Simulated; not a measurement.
The structure below was handed to an optimiser as a first guess. [WF4(OH)]+, multiplicity 3.

```xyz
7

W     -0.1323    -0.3293    -0.0135
F      1.4094    -1.1938    -0.3281
F     -0.7244    -0.1414     1.7189
F     -1.2278     0.1551    -1.4161
F     -0.9840    -1.9270    -0.0360
O      0.6037     1.2945     0.0243
H      1.0555     2.1419     0.0504
```
Charge +1, spin multiplicity 3.

Method: PBE0/def2-TZVP with def2 ECPs, unrestricted.

After 19 energy evaluations the energy has fallen by 48.1 kcal/mol and the intended bonds are there, in a shape that is five-coordinate with largest angles of 176° and 135°, trans F/O. The end point (C1): minimum.

Final distances W1–F2 1.801 Å, W1–F3 1.819 Å, W1–F4 1.793 Å, W1–F5 1.809 Å, W1–O6 2.250 Å; angles at W1 73, 82, 84, 94, 96, 108, 109, 111, 135, 176°.

At this level the state lies 74.4 kcal/mol above the end found at multiplicity 1. At the end point <S²> = 2.01. Spin–orbit coupling is left out, which matters for heavy atoms. Bonds are judged by distance (1.2 times the sum of covalent radii, 1.32 for bridging hydrogen, 1.5 where pieces are held stiffly; atoms across a flat four-ring of two O, N, S or halogen bridges, and doubly bridged s-block atoms, are not joined).
